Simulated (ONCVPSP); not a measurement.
**PBEsol ONCV dataset for arsenic (As), scalar-relativistic all-electron reference.**

* Element: As
* Generator: ONCVPSP 4.0.1
* Type: optimised norm-conserving Vanderbilt (ONCV)
* Functional: PBEsol
* Relativity: scalar-relativistic
* Frozen core: [Ar]
* Valence charge: 15
* Reference configuration: 3d10 4s2 4p1 (charge +2)
* Partial waves: 4s: rc 1.55 bohr, ncon 3, nbas 6, qcut 4.4 1/bohr, 2 projectors, debl 2.3 Ha; 4p: rc 2.00 bohr, ncon 4, nbas 8, qcut 3.6 1/bohr, 3 projectors, debl 2.1 Ha; 3d: rc 1.00 bohr, ncon 3, nbas 7, qcut 18.3 1/bohr, 2 projectors, debl 0.6 Ha
* Local potential: polynomial inside 0.95 bohr (lpopt 5, dvloc0 0 Ha)
* Core correction: Teter function, fcfact 5.75, rcfact 1.3

All-electron outer shells of the reference configuration (PBEsol, scalar-relativistic, ld1.x):

```json
{"shell": "3s", "level (eV)": "-211.29", "outermost node (bohr)": "0.25", "outermost maximum (bohr)": "0.52"}
{"shell": "3p", "level (eV)": "-154.85", "outermost node (bohr)": "0.22", "outermost maximum (bohr)": "0.52"}
{"shell": "3d", "level (eV)": "-61.96", "outermost node (bohr)": "–", "outermost maximum (bohr)": "0.47"}
{"shell": "4s", "level (eV)": "-33.49", "outermost node (bohr)": "0.73", "outermost maximum (bohr)": "1.57"}
{"shell": "4p", "level (eV)": "-22.70", "outermost node (bohr)": "0.77", "outermost maximum (bohr)": "1.83"}
```

Task: Is a potential produced?

Result: No. ONCVPSP 4.0.1 stopped with "oncvpsp: lschvkbb ERROR 1 0 100": the bound-state solver with the separable projectors failed.

The ONCVPSP run behind this lasted 1.5 s of wall time on one thread (processor not recorded).
